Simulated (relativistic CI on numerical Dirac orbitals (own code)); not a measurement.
## Sensitivity of the levels of Cn64+ to α and to the nuclear radius

These numbers are calculated, not measured: Dirac-Coulomb-Breit CI, orbitals from a KLI potential per configuration, derivatives by finite differences, unscaled Slater integrals, QED left out (own radial code, finite nucleus).

Configuration list (outside the closed core [Ar] 3d10): 4s²4p⁶4d¹⁰4f², 4s²4p⁶4d⁹4f³, 4s²4p⁵4d¹⁰4f³, 4s²4p⁶4d¹⁰4f5s, 4s²4p⁶4d¹⁰4f5p, 4s²4p⁶4d¹⁰5s², 4s4p⁶4d¹⁰4f³, 4s²4p⁶4d⁹4f²5s. Levels of other configurations are missing.

With x = (α/α₀)² − 1 an excitation energy changes as ω = ω₀ + qx; K = 2q/ω₀ is the relative enhancement. Terms are leading LS components, so labels can repeat. The field-shift factor is F = δν/δ⟨r²⟩ for the transition from the lowest level.

Lowest level 4s²4p⁶4d¹⁰4f² ³H4.

```
            Level  ω₀ (cm⁻¹)  q (cm⁻¹)       K  F (GHz/fm²)
4s²4p⁶4d¹⁰4f² ³F2      54795      6541   0.239         4.78
4s²4p⁶4d¹⁰4f² ³P0     198333     15890    0.16         18.2
4s²4p⁶4d¹⁰4f² ³H5     360951    341400    1.89          128
4s²4p⁶4d¹⁰4f² ¹G4     387290    341700    1.76          130
4s²4p⁶4d¹⁰4f² ³F3     392350    344900    1.76          131
4s²4p⁶4d¹⁰4f² ¹I6     456203    344200    1.51          136
4s²4p⁶4d¹⁰4f² ³P2     459957    343400    1.49          135
4s²4p⁶4d¹⁰4f² ³P1     500739    349300     1.4          139
4s²4p⁶4d¹⁰4f² ³H6     753220    675000    1.79          256
4s²4p⁶4d¹⁰4f² ³F4     762551    685700     1.8          260
4s²4p⁶4d¹⁰4f² ¹D2     840388    686200    1.63          265
4s²4p⁶4d¹⁰4f² ¹S0     983013    681400    1.39          273
4s²4p⁶4d⁹4f³ ³G°4    3173768     33590  0.0212          556
4s²4p⁶4d⁹4f³ ⁵H°3    3188534     47650  0.0299          560
4s²4p⁶4d⁹4f³ ⁵G°2    3197858     44810   0.028          556
4s²4p⁶4d⁹4f³ ³H°5    3203219     32140  0.0201          558
4s²4p⁶4d⁹4f³ ³L°7    3224646     22790  0.0141          558
4s²4p⁶4d⁹4f³ ³K°6    3225823     25010  0.0155          558
4s²4p⁶4d⁹4f³ ³D°2    3237994     40930  0.0253          560
4s²4p⁶4d⁹4f³ ³P°1    3259856     45010  0.0276          563
4s²4p⁶4d⁹4f³ ³G°4    3278542     35980   0.022          564
4s²4p⁶4d⁹4f³ ³F°3    3299315     39570   0.024          562
4s²4p⁶4d⁹4f³ ⁵D°0    3328204     54580  0.0328          572
```

At this charge energies of transitions that change n are usually good to better than 1 %, and those within a shell (Δn = 0) to a few per cent.
